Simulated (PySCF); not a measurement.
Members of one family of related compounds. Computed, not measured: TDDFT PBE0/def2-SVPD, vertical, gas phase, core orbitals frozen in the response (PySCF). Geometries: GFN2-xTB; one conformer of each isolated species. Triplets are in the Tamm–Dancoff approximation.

Question: Rank by computed HOMO–LUMO gap, lowest first.
A. `FC(F)(F)SC([SiH3])[SiH3]`
B. `F[Si](F)(F)OC([SiH3])[SiH3]`
C. `FC(F)(F)OC[SiH3]`
D. `C[C@H]([SiH3])OC(F)(F)F`

Answer: A (6.71 eV), B (8.04 eV), D (8.99 eV), C (9.76 eV).

```csv
SMILES,gap (eV),S1 (eV),T1 (eV),α (au),f (S1),S1 mainly
FC(F)(F)SC([SiH3])[SiH3],6.71,5.16,4.66,100.6,0.006,H→L (92%)
F[Si](F)(F)OC([SiH3])[SiH3],8.04,6.76,6.37,90.4,0.021,H→L (95%)
C[C@H]([SiH3])OC(F)(F)F,8.99,7.85,7.31,71.2,0.023,H→L (98%)
FC(F)(F)OC[SiH3],9.76,8.57,7.90,59.5,0.059,H→L (98%)
```

H and L stand for HOMO and LUMO.

- `FC(F)(F)SC([SiH3])[SiH3]`: Löwdin shares by element: HOMO sulfur 59%, carbon 20%, silicon 6% or more; LUMO sulfur 35%, silicon 21%, carbon 13% or more (atoms not listed hold the other 31%).
- `F[Si](F)(F)OC([SiH3])[SiH3]`: Löwdin shares by element: HOMO carbon 29%, oxygen 28%, silicon 25% or more (atoms not listed hold the other 17%); LUMO silicon 46%, carbon 9% (atoms not listed hold the other 46%).
- `C[C@H]([SiH3])OC(F)(F)F`: Löwdin shares by element: HOMO carbon 38% or more, oxygen 22%, silicon 18% (atoms not listed hold the other 21%); LUMO silicon 34%, hydrogen 19% or more, carbon 9% or more (atoms not listed hold the other 39%).
- `FC(F)(F)OC[SiH3]`: Löwdin shares by element: HOMO carbon 36% or more, silicon 24%, oxygen 16%, hydrogen 5% or more (atoms not listed hold the other 20%); LUMO silicon 36%, hydrogen 19% or more, carbon 14% or more (atoms not listed hold the other 32%).

Without π bonds the low states are Rydberg-like; a valence basis with one diffuse set may place them up to an eV too high.

Time and hardware: 4 timed runs behind this (TDDFT PBE0/def2-SVPD; inputs of 12 to 15 atoms) took 57 s to 1.7 min of wall time each, on one thread of Arm Neoverse N1. The hosts were shared with other jobs, which can slow a run.
